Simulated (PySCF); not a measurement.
# How the electrostatic solvation energy scales with the dielectric constant

System: HP2 (SMILES P#[PH+]), charge +1, singlet, linear P–P–H geometry from GFN2-xTB, not checked to be a minimum (a bridged form, with H across the P–P bond, is another candidate). Level: B3LYP/6-31G run with PySCF. Sums are taken with unrounded values, so a last digit can differ.

IEF-PCM at a fixed geometry gives E(solvent) - E(gas) = -65.66 kcal/mol in acetonitrile (ε = 35.688). Other solvents: 2-propanol (ε = 19.264), chloroform (ε = 4.7113), n-hexane (ε = 1.8819).

Estimate the other solvents by scaling with f(ε) = 1 - 1/ε (Born, for a charge).

f = 0.9720 for acetonitrile; each estimate is -65.66 × f(ε)/0.9720.
| solvent | f(ε) | estimate (kcal/mol) | IEF-PCM run (kcal/mol) |
|---|---|---|---|
| 2-propanol | 0.9481 | -64.05 | -64.03 |
| chloroform | 0.7877 | -53.22 | -53.11 |
| n-hexane | 0.4686 | -31.66 | -31.51 |
A sphere with this energy has the Born radius q²f/(2|ΔE|) = 2.46 Å. Cavity and dispersion terms are in neither column.
